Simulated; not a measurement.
The same group exchange along the group O, S, Te.

Gas-phase electronic energies from the program, PBE0-D4/def2-TZVP geometries. CBS: MP2 limit from def2 TZ/QZ plus the TZ coupled-cluster correction, frozen cores. Elements past krypton have def2 core potentials. For Ge, Te outer-core shells are correlated without core-valence functions, which leaves a few kJ/mol of doubt a bond. Scalar relativity is left out up to krypton. Each species was taken in one conformer, which may not be the lowest.

**Question.** Order these by ΔE at CCSD(T)/CBS, lowest first. (An estimate is asked.)
A. `SC1=NC1` + `[CH3][GeH3]` → `S[CH2][GeH3]` + `C1=NC1`
B. `OC1=NC1` + `[CH3][GeH3]` → `O[CH2][GeH3]` + `C1=NC1`
C. `[TeH]C1=NC1` + `[CH3][GeH3]` → `[GeH3][CH2][TeH]` + `C1=NC1`

**Answer.** C (+5.9 kcal/mol), A (+8.9 kcal/mol), B (+18.0 kcal/mol).

Largest T1 diagnostic: 0.013, for `OC1=NC1`.

Wall times of runs on species here: PBE0-D4/def2-TZVP vibrational analysis (7 runs), 30 s to 2.3 min each. They ran on 2 threads of various AMD EPYC, Arm Neoverse and Intel Xeon processors (where recorded). Some shared hosts; development build.
